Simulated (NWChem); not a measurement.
System: C3H2F2O; SMILES FC1=C(F)OC1

The following NWChem deck was run.

```
start job
memory heap 200 mb stack 900 mb global 1100 mb
geometry units angstroms noautosym nocenter noautoz
  F      0.902628     1.784668     0.000000
  C      0.125028     0.724487     0.000000
  C      0.240297    -0.605602     0.000000
  F      1.140931    -1.536637     0.000000
  O     -1.083986    -0.928235     0.000000
  C     -1.360502     0.506420     0.000000
  H     -1.914147     0.784841     0.908695
  H     -1.914147     0.784841    -0.908695
end
basis spherical
  F library def2-tzvp
  C library def2-tzvp
  O library def2-tzvp
  H library def2-tzvp
end
dft
  xc hfexch
  iterations 150
  semidirect filesize 400000000
end
property
  efieldgrad
end
task dft property
```

Excerpt of the output:

```
             Northwest Computational Chemistry Package (NWChem) 7.3.0
             --------------------------------------------------------

                             Geometry "geometry" -> ""
                             -------------------------

 Output coordinates in angstroms (scale by  1.889725989 to convert to a.u.)

  No.       Tag          Charge          X              Y              Z
 ---- ---------------- ---------- -------------- -------------- --------------
    1 F                    9.0000     0.90262800     1.78466800     0.00000000
    2 C                    6.0000     0.12502800     0.72448700     0.00000000
    3 C                    6.0000     0.24029700    -0.60560200     0.00000000
    4 F                    9.0000     1.14093100    -1.53663700     0.00000000
    5 O                    8.0000    -1.08398600    -0.92823500     0.00000000
    6 C                    6.0000    -1.36050200     0.50642000     0.00000000
    7 H                    1.0000    -1.91414700     0.78484100     0.90869500
    8 H                    1.0000    -1.91414700     0.78484100    -0.90869500

 Effective nuclear repulsion energy (a.u.)     233.2822491025

  xc_inp: hfexch multiplicative factor not found.
                              NWChem Property Module
                              ----------------------

  itol2e modified to match energy
  convergence criterion.

                                 NWChem DFT Module
                                 -----------------

 Summary of "ao basis" -> "ao basis" (spherical)
 ------------------------------------------------------------------------------
       Tag                 Description            Shells   Functions and Types
 ---------------- ------------------------------  ------  ---------------------
 F                         def2-tzvp                11       31   5s3p2d1f
 C                         def2-tzvp                11       31   5s3p2d1f
 O                         def2-tzvp                11       31   5s3p2d1f
 H                         def2-tzvp                 4        6   3s1p

  itol2e modified to match energy
  convergence criterion.

            General Information
            -------------------
          SCF calculation type: DFT
          Wavefunction type:  closed shell.
          No. of atoms     :     8
          No. of electrons :    46
           Alpha electrons :    23
            Beta electrons :    23
          Charge           :     0
          Spin multiplicity:     1
          Use of symmetry is: off; symmetry adaption is: off
          Maximum number of iterations: 150
          AO basis - number of functions:   198
                     number of shells:    74
          Convergence on energy requested:  1.00D-07
          Convergence on density requested:  1.00D-05
          Convergence on gradient requested:  5.00D-04

              XC Information
              --------------
                     Hartree-Fock (Exact) Exchange  1.000

      Superposition of Atomic Density Guess
      -------------------------------------

 Sum of atomic energies:        -387.63406699

      Non-variational initial energy
      ------------------------------

 Total energy =    -390.513565
 1-e energy   =    -997.765780
 2-e energy   =     373.969967
 HOMO         =      -0.204841
 LUMO         =       0.086671

------------------------------------------------------------
EAF file 0: "./job.aoints.0" size=509083648 bytes
------------------------------------------------------------
               write      read    awrite     aread      wait
               -----      ----    ------     -----      ----
     calls:      971         0         0         0         0
   data(b): 5.09e+08  0.00e+00  0.00e+00  0.00e+00
   time(s): 0.00e+00  0.00e+00  0.00e+00  0.00e+00  0.00e+00
rate(mb/s): 0.00e+00  0.00e+00
------------------------------------------------------------

[...]

          -----------------------
          Electric field gradient
          -----------------------

 1 a.u. = 0.324123 10**(16) esu/cm**3  ( or statvolts/cm**2 ) = 0.97174 10**(22) v/m**2

 ------------------------------------------------------------
   Atom      X         Y         Z
 ------------------------------------------------------------
    1 F    1.70572   3.37253   0.00000
 ------------------------------------------------------------

 Electric field gradient in molecular frame (a.u.)
         XX             YY             ZZ             XY             XZ             YZ
 ------------------------------------------------------------------------------------------
       -0.072467      -1.515463       1.587930      -2.196577       0.000000      -0.000000

 Principal components (a.u.) and orientation
 of principal axis w.r.t. absolute frame                      Asymmetry parameter eta
 --------------------------------------------------------------------------------------
       -3.106000       1.587930       1.518071                       0.022492

        0.586489       0.000000       0.809957
        0.809957       0.000000      -0.586489
        0.000000       1.000000       0.000000

 ------------------------------------------------------------
   Atom      X         Y         Z
 ------------------------------------------------------------
    2 C    0.23627   1.36908   0.00000
 ------------------------------------------------------------

 Electric field gradient in molecular frame (a.u.)
         XX             YY             ZZ             XY             XZ             YZ
 ------------------------------------------------------------------------------------------
       -0.056403      -0.157675       0.214078      -0.269041       0.000000       0.000000

 Principal components (a.u.) and orientation
 of principal axis w.r.t. absolute frame                      Asymmetry parameter eta
 --------------------------------------------------------------------------------------
       -0.380804       0.214078       0.166726                       0.124349

        0.638372       0.000000       0.769728
        0.769728       0.000000      -0.638372
        0.000000       1.000000       0.000000

 ------------------------------------------------------------
   Atom      X         Y         Z
 ------------------------------------------------------------
    3 C    0.45410  -1.14442   0.00000
 ------------------------------------------------------------

 Electric field gradient in molecular frame (a.u.)
         XX             YY             ZZ             XY             XZ             YZ
 ------------------------------------------------------------------------------------------
       -0.225682       0.196844       0.028837       0.188399       0.000000      -0.000000

 Principal components (a.u.) and orientation
 of principal axis w.r.t. absolute frame                      Asymmetry parameter eta
 --------------------------------------------------------------------------------------
       -0.297484       0.268647       0.028837                       0.806125

        0.934436       0.356132       0.000000
       -0.356132       0.934436       0.000000
        0.000000       0.000000       1.000000

 ------------------------------------------------------------
   Atom      X         Y         Z
 ------------------------------------------------------------
    4 F    2.15605  -2.90382   0.00000
 ------------------------------------------------------------

 Electric field gradient in molecular frame (a.u.)
         XX             YY             ZZ             XY             XZ             YZ
 ------------------------------------------------------------------------------------------
       -0.566915      -0.799304       1.366219       2.229172       0.000000      -0.000000

 Principal components (a.u.) and orientation
 of principal axis w.r.t. absolute frame                      Asymmetry parameter eta
 --------------------------------------------------------------------------------------
       -2.915308       1.549089       1.366219                       0.062727

       -0.688457       0.725277       0.000000
        0.725277       0.688457       0.000000
        0.000000       0.000000       1.000000

 ------------------------------------------------------------
   Atom      X         Y         Z
 ------------------------------------------------------------
    5 O   -2.04844  -1.75411   0.00000
 ------------------------------------------------------------

 Electric field gradient in molecular frame (a.u.)
         XX             YY             ZZ             XY             XZ             YZ
 ------------------------------------------------------------------------------------------
       -1.262049      -0.758834       2.020883       0.617649      -0.000000      -0.000000

 Principal components (a.u.) and orientation
 of principal axis w.r.t. absolute frame                      Asymmetry parameter eta
 --------------------------------------------------------------------------------------
        2.020883      -1.677372      -0.343510                       0.660039

        0.000000       0.829838       0.558005
        0.000000      -0.558005       0.829838
        1.000000       0.000000       0.000000

 ------------------------------------------------------------
   Atom      X         Y         Z
 ------------------------------------------------------------
    6 C   -2.57098   0.95700   0.00000
 ------------------------------------------------------------

 Electric field gradient in molecular frame (a.u.)
         XX             YY             ZZ             XY             XZ             YZ
 ------------------------------------------------------------------------------------------
        0.178412      -0.474155       0.295743       0.006803      -0.000000       0.000000

[...]
```

Level: Hartree-Fock/def2-TZVP. The geometry was optimised at PBE0/def2-SVP. NWChem prints the field gradient with the sign opposite to the second derivative of the potential.
